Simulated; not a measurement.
C7H7O (SMILES [CH2]Oc1ccccc1), doublet (typed; the unrestricted solution is spin-contaminated), geometry from GFN2-xTB. Base run: HF/STO-3G.

Input for the program:
Input:
```yaml
crystal:
  periodic: [false, false, false]
  atoms:
    - {symbol: C, position_ang: [-2.77224684, 0.54815189, 0.34780062]}
    - {symbol: O, position_ang: [-1.86818656, -0.24235512, -0.23707578]}
    - {symbol: C, position_ang: [-0.53228098, -0.10977896, -0.09967372]}
    - {symbol: C, position_ang: [0.24022422, -1.05301642, -0.79563678]}
    - {symbol: C, position_ang: [1.61388285, -1.01345005, -0.72752880]}
    - {symbol: C, position_ang: [2.25181864, -0.03948627, 0.03051257]}
    - {symbol: C, position_ang: [1.49393597, 0.89397946, 0.71847684]}
    - {symbol: C, position_ang: [0.11435340, 0.87017912, 0.66228818]}
    - {symbol: H, position_ang: [-3.78808503, 0.29336990, 0.12893316]}
    - {symbol: H, position_ang: [-2.51137599, 1.35835882, 0.99776713]}
    - {symbol: H, position_ang: [-0.27220511, -1.80207362, -1.37916170]}
    - {symbol: H, position_ang: [2.19678892, -1.74483227, -1.26732075]}
    - {symbol: H, position_ang: [3.32908081, -0.00993996, 0.08295061]}
    - {symbol: H, position_ang: [1.98366380, 1.65440734, 1.30918225]}
    - {symbol: H, position_ang: [-0.45049826, 1.61007813, 1.20682233]}
basis:
  gaussian:
    orbitals: STO-3G
hamiltonian:
  xc: hf
magnetization: {spin_polarized: true, initial_magnetization: 1}
```

Variants of this job, named by their change:

```
change                                                           ΔE vs base (kcal/mol)  <S^2>
---------------------------------------------------------------  ---------------------  -----
base                                                                             0.000  1.621
charge = 0; multiplicity = 6; reference = restricted open-shell                  220.2  8.750
charge = 0; multiplicity = 4                                                      91.5  4.256
reference = restricted open-shell                                                14.32  0.750
charge = 1; multiplicity = 3                                                     141.2  2.474
charge = 2; multiplicity = 2                                                       ___    ___
charge = 0; multiplicity = 6                                                     210.9  8.871
charge = 1; multiplicity = 1                                                     130.8  0.000
charge = -1; multiplicity = 1                                                      ___  0.000
```

Q: What belongs in the gaps?

A: 
- charge = 2; multiplicity = 2, ΔE vs base (kcal/mol): 387.6
- charge = 2; multiplicity = 2, <S^2>: 1.509
- charge = -1; multiplicity = 1, ΔE vs base (kcal/mol): 164.0

All states are at the same geometry, so the differences are vertical. Another spin state of an ion may lie lower. Anions depend strongly on diffuse functions, and one that lies above the neutral species isn't bound at this level. A row whose <S^2> is well above S(S+1) is a mixture of spin states.
